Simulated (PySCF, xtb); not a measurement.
C₃H₅FO₂, SMILES C[C@@H](C(=O)O)F. One conformer was computed; it need not be the lowest.

Harmonic wavenumbers (cm⁻¹) from GFN2-xTB (xtb) at its own minimum, in rising order: 19, 188, 210, 265, 380, 508, 545, 626, 711, 814, 930, 1039, 1097, 1120, 1138, 1237, 1264, 1280, 1387, 1463, 1479, 1792, 2902, 3047, 3052, 3066, 3435.

Task: What does PySCF with PBE-D3(BJ)/def2-SVP give at its own minimum? (Estimate from the structure and the level; the computed values follow.)

Result: 40, 231, 240, 299, 392, 499, 547, 641, 733, 795, 898, 1027, 1094, 1129, 1156, 1270, 1298, 1331, 1367, 1407, 1424, 1804, 2951, 2991, 3087, 3103, 3613. Paired by order, the mean absolute difference is 33 cm⁻¹ and the zero-point energies are 50.0 and 50.6 kcal/mol.
